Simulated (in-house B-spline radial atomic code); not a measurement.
Response and correlation along the 28-electron series, closed shell [Ar] 3d10; the second-order energy is extrapolated in partial waves. Computed with an all-electron radial atomic-structure program (B-spline basis): relativistic RPA and second-order many-body perturbation theory on Dirac-Hartree-Fock.

```csv
ion,Z,dipole polarisability (bohr³),quadrupole polarisability (bohr⁵),ratio of RPA to uncoupled dipole,second order correlation energy (Eh),C6 of two such ions (Eh bohr⁶)
Bi55+,83,0.0011667,4.9466e-05,0.98274,-1.6587,0.0001246
Po56+,84,?,?,?,?,?
At57+,85,0.0010352,4.1137e-05,0.98301,-1.6653,0.00010414
Rn58+,86,0.00097641,3.7584e-05,0.98315,-1.6687,9.5376e-05
Fr59+,87,0.00092167,3.4379e-05,0.98329,-1.6723,8.7456e-05
Ra60+,88,0.0008707,3.1485e-05,0.98343,-1.6759,8.0285e-05
Ac61+,89,0.00082318,2.8867e-05,0.98356,-1.6796,7.3785e-05
Th62+,90,0.00077884,2.6496e-05,0.9837,-1.6835,6.7885e-05
Pa63+,91,?,?,?,?,?
U64+,92,?,?,?,?,?
Np65+,93,0.00066252,2.062e-05,0.98409,-1.6955,5.3203e-05
Pu66+,94,0.00062861,1.9006e-05,0.98422,-1.6999,4.9152e-05
Am67+,95,0.00059685,1.7535e-05,0.98435,-1.7043,4.5453e-05
```

Task: Fill in the row of Po56+.

Result: dipole polarisability (bohr³): 0.0010985; quadrupole polarisability (bohr⁵): 4.5081e-05; ratio of RPA to uncoupled dipole: 0.98287; second order correlation energy (Eh): -1.662; C6 of two such ions (Eh bohr⁶): 0.00011384.

Task: Fill in the row of Pa63+.

Result: dipole polarisability (bohr³): 0.00073743; quadrupole polarisability (bohr⁵): 2.4346e-05; ratio of RPA to uncoupled dipole: 0.98383; second order correlation energy (Eh): -1.6873; C6 of two such ions (Eh bohr⁶): 6.2524e-05.

Task: Fill in the row of U64+.

Result: dipole polarisability (bohr³): 0.00069872; quadrupole polarisability (bohr⁵): 2.2394e-05; ratio of RPA to uncoupled dipole: 0.98396; second order correlation energy (Eh): -1.6914; C6 of two such ions (Eh bohr⁶): 5.7646e-05.

Task: How fast does the dipole polarisability fall along the series?

Result: From 0.001167 to 0.0005969 bohr³; a fit of its logarithm against log Z from Z = 83 to 95 has slope -4.96.

Run times: 13 timed runs behind this needed 2.2 to 5 s of wall time each (median 3.3 s), on one thread (processor not recorded).
